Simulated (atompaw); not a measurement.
Building the PAW (atompaw) potential for Th (PBE, non-relativistic).

The input file (atompaw 4.2.0.5):

```
Th 90
GGA-PBE loggrid 2001 logderivrange -5 5 251
7 7 6 5 0 0
7 0 1.5
7 1 0
6 2 2
5 3 0
0 0 0
c
c
c
c
c
v
v
c
c
c
c
v
v
c
c
c
v
c
v
3
3.00 2.45 2.05 2.70
n
n
y
2.8
n
y
0.8
n
custom rrkj gramschmidtortho sinc
bessel
1.95
2.40
3.00
3.00
3.00
3.00
1.05
3.00
PWSCFOUT
UPFDX 0.0125d0 UPFXMIN -7.d0 UPFZMESH 90.d0
END
```

Command:

```bash
atompaw < Th.input > Th.log
```

The program printed (summary file):

```
[... start of the log left out ...]
         rc =    3.0207180299907508
        irc =         1528
   rc_shape =    2.4538945076279113
    rc_vloc =    2.0636855677851620
    rc_core =    2.7038003986176018
   Vloc: truncated form - Vps(r)=A.sin(qr)/r for r<rc
   Projector type: RRKJ pseudization + Gram-Schmidt ortho.
   Sinc^2 compensation charge shape zeroed at   2.4539E+00

 Number of basis functions     8
 No.   n  nodes  l      Energy         Cp coeff         Occ
  1    6    5    0   -0.2850054E+01  0.1000000E+01  0.2000000E+01
  2    7    6    0   -0.4216320E+00  0.8837006E-02  0.1500000E+01
  3    6    4    1   -0.1881129E+01  0.1000000E+01  0.6000000E+01
  4    7    5    1   -0.2489165E+00 -0.5449787E+00  0.0000000E+00
  5    6    3    2   -0.5265015E+00  0.1000000E+01  0.2000000E+01
  6  999    4    2    0.2800000E+01  0.1354408E+01  0.0000000E+00
  7    5    1    3   -0.9660324E+00  0.1000000E+01  0.0000000E+00
  8  999    2    3    0.8000000E+00  0.9329695E+00  0.0000000E+00

 Eigenvalues of overlap operator (in the basis of projectors):
    1       -3.83629975E-01
    2        1.20116656E-01
    3        5.05915906E-01
    4        8.50476932E-01
    5        1.53095748E+00
    6        5.25197999E+00
    7        2.13334116E+01
    8        5.77336490E+01

The overlap operator has at least one negative eigenvalue!
It might be not positive definite...
Program is stopping.
This probably means that your projectors are too similar
or that your PAW basis is incomplete.
Advice: try to change your input parameters (f.i. : reference energies).
```

The run stopped because the overlap operator built from these waves and projectors is not positive definite.

The run took about 0.56 s on one core of a shared server CPU.
